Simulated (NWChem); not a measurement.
```
            SMILES           formula  geometry optimised at
-  ---------------  ----------------  ---------------------
A           [SiH]I     SiHI, singlet  PBE0-D3(BJ)/def2-TZVP
B  [Sn]([Br])[CH3]  CH3BrSn, singlet          PBE0/def2-SVP
C           [TiH4]              TiH4          PBE0/def2-SVP
D   C1=C[SiH2]C=N1           C3H5NSi          PBE0/def2-SVP
```

Task: Rank by dipole moment, lowest first, as NWChem gives it at M06-L/def2-SVP; def2 core potentials past Kr. Flexible species stand in one conformer each, which need not be the lowest.

Result: C (0.00 D), A (0.56 D), D (1.55 D), B (2.90 D)
